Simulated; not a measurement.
Consider the ligand exchange at the Si–C bond: `OC1([SiH2]F)BC1` + `[AlH2][SH]` → `F[SiH2][S][AlH2]` + `OC1BC1`.

Program: an electronic-structure code. Geometries: PBE0-D4/def2-TZVP. ΔE: electronic, gas phase. CBS: MP2 limit from def2 TZ/QZ plus the TZ coupled-cluster correction, frozen cores. This one scheme is used for every species. Functionals use def2-TZVPP. Each species was taken in one conformer, which may not be the lowest.

`OC1([SiH2]F)BC1`:

Z-matrix (Å, degrees):
```
C
Si 1 1.852
C 1 1.550 2 113.0
O 1 1.422 2 113.9 3 135.9
B 1 1.532 2 123.4 3 -66.7
F 2 1.603 1 109.7 3 157.2
H 2 1.483 1 110.7 3 -85.0
H 2 1.486 1 110.2 3 38.2
H 3 1.086 1 116.7 2 2.4
H 3 1.091 1 116.9 2 139.7
H 4 0.962 1 108.0 2 89.4
H 5 1.183 1 146.8 2 -100.1
```

`[AlH2][SH]`:

Cartesian coordinates in Å:
```
Al -0.076 0.647 0.029
S 0.408 -1.342 0.783
H 0.073 1.843 1.048
H -0.544 0.800 -1.473
H 0.138 -1.947 -0.386
```

`F[SiH2][S][AlH2]`:

Z-matrix (Å, degrees):
```
Si
S 1 2.117
F 1 1.599 2 110.5
H 1 1.479 2 107.6 3 117.4
H 1 1.480 2 112.0 3 -119.0
Al 2 2.190 1 98.6 3 72.9
H 6 1.577 2 116.3 1 -176.2
H 6 1.579 2 118.5 1 4.4
```

`OC1BC1`:

Z-matrix (Å, degrees):
```
C
B 1 1.525
C 1 1.539 2 59.7
O 1 1.396 2 121.4 3 -111.8
H 1 1.093 2 116.1 3 99.9
H 2 1.184 1 149.8 3 163.0
H 3 1.092 1 118.1 2 -99.5
H 3 1.084 1 117.4 2 120.0
H 4 0.962 1 108.0 2 145.8
```

Task: Is it downhill or uphill in electronic energy at CCSD(T)/CBS, and by how much? (Estimate.)

Result: Computed: Downhill: ΔE = -0.61 eV.

Task: What do these levels give: PBE0, MP2/def2-TZVPP, CCSD(T)/def2-TZVPP, MP2/def2-QZVPP, SCS-MP2/def2-QZVPP, MP2/CBS(def2)? (Estimate.)

Result: Computed: PBE0 -0.65, MP2/def2-TZVPP -0.62, CCSD(T)/def2-TZVPP -0.58, MP2/def2-QZVPP -0.64, SCS-MP2/def2-QZVPP -0.63, MP2/CBS(def2) -0.65 eV.

Largest T1 diagnostic among the species: 0.013.

In def2-TZVPP, CCSD(T) changes the Hartree–Fock value by +0.11 eV (the triples alone add +0.01 eV) and MP2 changes it by +0.07 eV. From PBE to PBE0 (25 % exact exchange), in def2-TZVPP and without D4, ΔE moves by −0.05 eV.

Wall-clock times of runs on species here (5 to 12 atoms): PBE0-D4/def2-TZVPP single point (4 runs), 1.6 to 4 s each on 2 to 4 threads; MP2/def2-QZVPP single point (3 runs), 20 to 34 s each on 2 to 4 threads; PBE0-D4/def2-TZVP relaxation (4 runs), 9 to 72 s each on 2 to 4 threads; CCSD(T)/def2-QZVPP single point, 59 s on 2 threads; CCSD(T)/def2-TZVPP single point (4 runs), 5.5 s to 5.7 min each on 2 to 4 threads; PBE0-D4/def2-TZVP vibrational analysis (3 runs), 32 s to 2.2 min each on 2 threads. The processor was Arm Neoverse V1 (where recorded). Some hosts were shared, so the times are rough. The program was a development build.
